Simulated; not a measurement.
Ideal-gas functions of GeH6N2 (`[NH2][GeH2][NH2]`) at 800 K and 1 bar, from a frequency run at PBE0-D4/def2-TZVP.

Molar mass 106.67 g/mol, point group C2 (symmetry number 2), electronic degeneracy 1, moments of inertia 37.585, 78.467, 106.893 u Å². Harmonic wavenumbers (cm⁻¹, unscaled): 182, 184, 308, 519, 522, 558, 660, 701, 714, 760, 892, 926, 932, 1574, 1577, 2104, 2113, 3565, 3566, 3663, 3664.

Use S(trans) = R[1.5 ln M + 2.5 ln T − 1.1517]; rotational temperatures θ = 24.2544 K / I; S(rot) = R[ln(√π/σ · √(T³/θAθBθC)) + 1.5]; for each mode x = 1.438777 ν̃/T, S = R[x/(eˣ − 1) − ln(1 − e⁻ˣ)] and H = RT x/(eˣ − 1); 1 cm⁻¹ = 0.0119627 kJ/mol; R = 8.31446 J/(mol·K).

**Question.** By hand: the entropy, in J/(mol·K).

**Answer.** Translation 187.6. Rotation: θ = 0.6453, 0.3091, 0.2269 K, giving 107.7. Vibration, mode by mode: 17.64, 17.55, 13.33, 9.18, 9.14, 8.63, 7.36, 6.92, 6.78, 6.33, 5.22, 4.97, 4.93, 1.98, 1.97, 0.92, 0.91, 0.10, 0.10, 0.09, 0.09, in all 124.1. Electronic 0.0. Sum 419.4 J/(mol·K).

**Question.** By hand: H − E and G − E in kJ/mol, counted from the electronic energy.

**Answer.** Zero-point energy ½ × 29684 × 0.0119627 = 177.6; thermal vibration 52.9; translation, rotation and pV give 4 RT = 26.6. H − E = 257.1 kJ/mol, and G − E = 257.1 − 800 × 419.4/1000 = -78.4 kJ/mol.

Vibration gives 30 % of the entropy. The sum counts one conformer and one mirror image; others add a mixing term.

Wall-clock times of runs on this molecule (9 atoms): PBE0-D4/def2-TZVP relaxation, 8 s; PBE0-D4/def2-TZVP vibrational analysis, 41 s. They ran on 2 threads (processor not recorded). The program was a development build.
